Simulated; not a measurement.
Reaction (formal exchange of groups at the Si–N bond): `[SiH3]CN[SiH2]Cl` + `[F][GeH3]` → `[F][GeH2][SiH2]Cl` + `NC[SiH3]`

Calculated with an electronic-structure code (gas phase, PBE0-D4/def2-TZVP geometries, no zero-point term in ΔE). CBS: MP2 limit from def2 TZ/QZ plus the TZ coupled-cluster correction, frozen cores. Functionals use def2-TZVPP. For Ge outer-core shells are correlated without core-valence functions, which leaves a few kJ/mol of doubt a bond. Scalar relativity is left out up to krypton. Each species was taken in one conformer, which may not be the lowest.

`[SiH3]CN[SiH2]Cl`:

Z-matrix (Å, degrees):
```
Si
C 1 1.887
H 1 1.490 2 108.6
H 1 1.485 2 110.3 3 119.0
H 1 1.488 2 110.6 3 -119.6
N 2 1.457 1 111.1 3 -53.8
H 2 1.096 1 107.9 3 -172.9
H 2 1.099 1 110.3 3 71.9
Si 6 1.701 2 123.5 1 -150.3
H 6 1.009 2 113.8 1 54.7
Cl 9 2.072 6 114.4 2 -68.0
H 9 1.479 6 108.6 2 49.1
H 9 1.479 6 108.1 2 173.0
```

`[F][GeH3]`:

Cartesian coordinates in Å:
```
F -1.573 -0.107 -0.489
Ge 0.087 0.006 0.027
H 0.516 1.456 -0.224
H 0.098 -0.360 1.516
H 0.872 -0.995 -0.829
```

`[F][GeH2][SiH2]Cl`:

Z-matrix (Å, degrees):
```
Ge
Si 1 2.389
F 1 1.748 2 106.4
H 1 1.540 2 113.4 3 115.7
H 1 1.537 2 113.7 3 -116.2
Cl 2 2.055 1 109.2 3 70.3
H 2 1.485 1 109.9 3 -170.9
H 2 1.482 1 110.7 3 -49.5
```

`NC[SiH3]`:

```xyz
10

N    -1.172    0.404   -0.869
C    -0.060    0.709    0.023
Si    0.692   -0.885    0.690
H    -0.855   -0.118   -1.676
H    -1.610    1.249   -1.213
H    -0.442    1.268    0.885
H     0.735    1.331   -0.419
H     1.082   -1.761   -0.450
H    -0.281   -1.618    1.540
H     1.911   -0.578    1.488
```

CCSD(T)/CBS gives +61.5 kJ/mol.

(1) Another level gave +70.6 kJ/mol. Which?
A. HF/def2-TZVPP
B. PBE-D4/def2-TZVPP
C. CCSD/def2-TZVPP
D. PBE0-D4/def2-TZVPP

Largest T1 diagnostic among the species: 0.012.

## Answers

(1) A. HF/def2-TZVPP 70.6, CCSD/def2-TZVPP 63.6, PBE-D4 47.1, PBE0-D4 52.1 kJ/mol.

From PBE to PBE0 (25 % exact exchange), in def2-TZVPP and without D4, ΔE moves by +5.2 kJ/mol. The D4 term adds +4.0 kJ/mol with B3LYP and +2.4 kJ/mol with PBE0; it sums over pairs of atoms, weighted by their polarisabilities, and B3LYP, whose exchange is more repulsive, gets the larger term.

B3LYP here is the variant with VWN-RPA as its local correlation; programs differ in this.

CCSD(T)/CBS has its own doubt, a few kJ/mol and more with outer-core shells, so smaller differences from it don't rank the levels.

Wall times of runs on species here (5 to 13 atoms): PBE-D4/def2-TZVPP single point (4 runs), 1.8 to 3.8 s each; PBE0-D4/def2-TZVPP single point (4 runs), 1.6 to 5.5 s each; PBE0-D4/def2-TZVP relaxation (4 runs), 8.5 to 57 s each; CCSD(T)/def2-TZVPP single point (4 runs), 15 s to 5.9 min each; PBE0-D4/def2-TZVP vibrational analysis (3 runs), 36 to 81 s each. They ran on 2 to 4 threads of Arm Neoverse V1 or Arm Neoverse V2 (where recorded). Some hosts were shared, so the times are rough. The program was a development build.
